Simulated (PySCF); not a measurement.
# Spin-rotation constants: Fe(CO)4(C2H4) ([O+]#[C-]->[Fe]1(<-[C-]#[O+])(<-[C-]#[O+])(<-[C-]#[O+])<-[CH2]=[CH2]->1, C6H4FeO4)

Geometry:
| atom | x (Å) | y (Å) | z (Å) |
| --- | --- | --- | --- |
| Fe1 | -0.554 | 0.001 | 0.002 |
| C2 | -0.818 | 0.008 | 1.751 |
| O3 | -1.121 | 0.008 | 2.856 |
| C4 | -0.828 | -0.013 | -1.745 |
| O5 | -1.132 | -0.021 | -2.850 |
| C6 | 1.754 | -0.678 | -0.006 |
| C7 | 1.754 | 0.683 | -0.009 |
| H8 | 1.918 | -1.229 | 0.911 |
| H9 | 1.910 | -1.231 | -0.923 |
| H10 | 1.911 | 1.234 | -0.927 |
| H11 | 1.918 | 1.237 | 0.907 |
| C12 | -1.364 | 1.585 | -0.013 |
| O13 | -1.999 | 2.539 | -0.025 |
| C14 | -1.359 | -1.583 | 0.026 |
| O15 | -1.990 | -2.540 | 0.046 |

Method: GIAO KT3/def2-SVP (def2-TZVP on Fe) magnetisability, rotational g tensor and spin-rotation constants, non-relativistic, gas phase in PySCF 2.14.0. Geometry: GFN2-xTB.

Q: Give the nuclear spin-rotation constants along the inertial axes (H = +C I·J) beside the isotropic shieldings.

A: Rotational constants 0.9586, 0.8703, 0.8140 GHz. A star marks the isotopologue with that one atom substituted, in its own axes.
```csv
atom,isotope,Caa (kHz),Cbb (kHz),Ccc (kHz),mean (kHz),σ (ppm)
H8,1H,0.009,-0.062,-0.084,-0.045,28.4
H9,1H,0.001,-0.054,-0.084,-0.046,28.4
H10,1H,0.010,-0.062,-0.084,-0.046,28.4
H11,1H,0.001,-0.054,-0.084,-0.046,28.4
Fe1,57Fe*,0.739,0.780,0.598,0.705,-2004.8
C2,13C*,0.104,0.483,0.440,0.343,-3.2
O3,17O*,-0.105,-0.412,-0.397,-0.304,-41.7
C6,13C*,0.278,0.179,0.099,0.185,125.7
```
For the geometry as given, no vibrational averaging.

The PySCF run behind this (15 atoms in its input) needed 5.4 min (wall time) on one thread of Arm Neoverse N1, with a peak memory of 1.1 GiB. The host was shared with other jobs.
